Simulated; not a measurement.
NbSe(OEt)3 (C₆H₁₅NbO₃Se), relaxed as a singlet with RKS r2SCAN-D4/def2-SVP, starting from the GFN2-xTB geometry. Force threshold 0.03 eV/Å.

In the def2 sets Nb takes a core potential; there is no spin–orbit coupling. The relaxation made no stability test and no search for a lower SCF solution.

Start:

```
atom   x (Å)   y (Å)   z (Å)
 Nb1  -0.233   0.356  -0.029
 Se2   1.034  -1.597   0.175
  O3  -0.827   0.169  -1.707
  C4  -1.265  -0.417  -2.883
  C5  -1.598  -1.887  -2.626
  H6  -2.157   0.123  -3.246
  H7  -0.469  -0.334  -3.643
  H8  -1.985  -2.353  -3.527
  H9  -0.696  -2.410  -2.302
 H10  -2.345  -1.954  -1.831
 O11   1.041   1.582   0.253
 C12   2.285   2.192   0.257
 C13   3.213   1.458  -0.711
 H14   2.170   3.249  -0.043
 H15   2.697   2.159   1.280
 H16   4.177   1.956  -0.768
 H17   3.352   0.431  -0.369
 H18   2.754   1.438  -1.703
 O19  -1.416   0.096   1.288
 C20  -1.968  -0.324   2.487
 C21  -0.848  -0.741   3.442
 H22  -2.559   0.501   2.922
 H23  -2.640  -1.177   2.291
 H24  -1.259  -1.040   4.402
 H25  -0.294  -1.575   3.006
 H26  -0.163   0.100   3.585
```

(1) Estimate the energy that the relaxation releases and the steps that it takes.

(2) Does the start keep its bonding?

(3) Predict the relaxed structure.

Results:

(1) 19.5 kcal/mol, in 22 steps; 3 min on 4 threads of Arm Neoverse V2 on a shared host. The force fell under the threshold at step 8, but the optimiser went on and released 0.013 eV more. No frequencies were taken in this run, so the end may be a saddle point.

(2) By distances, no bond broke or formed. The bond that changes most is Nb1–O19, from 1.79 to 1.88 Å (atoms count from 1).

(3) 
```xyz
26

Nb   -0.0616    0.0817   -0.0017
Se    1.1909   -1.8498    0.2019
O    -0.8841    0.1026   -1.6892
C    -1.1277   -0.5572   -2.9154
C    -1.9175   -1.8336   -2.7079
H    -1.6777    0.1460   -3.5664
H    -0.1586   -0.7732   -3.4022
H    -2.1056   -2.3299   -3.6730
H    -1.3578   -2.5290   -2.0627
H    -2.8878   -1.6178   -2.2339
O     1.0787    1.5627    0.1771
C     2.4015    2.0385    0.3276
C     3.2376    1.7401   -0.9004
H     2.3435    3.1266    0.5106
H     2.8477    1.5723    1.2255
H     4.2610    2.1264   -0.7717
H     3.2956    0.6529   -1.0682
H     2.7987    2.2111   -1.7939
O    -1.3652    0.1071    1.3493
C    -1.9095   -0.5126    2.4975
C    -0.9305   -0.4878    3.6538
H    -2.8389    0.0262    2.7556
H    -2.1863   -1.5525    2.2435
H    -1.3733   -0.9649    4.5423
H    -0.0114   -1.0338    3.3882
H    -0.6617    0.5480    3.9139
```
Bond lengths: 3 × C–C 1.52 Å; 3 × Nb–O 1.88 Å; 3 × C–O 1.41 Å; 1 × Nb–Se 2.31 Å; 15 × C–H 1.10 to 1.11 Å.
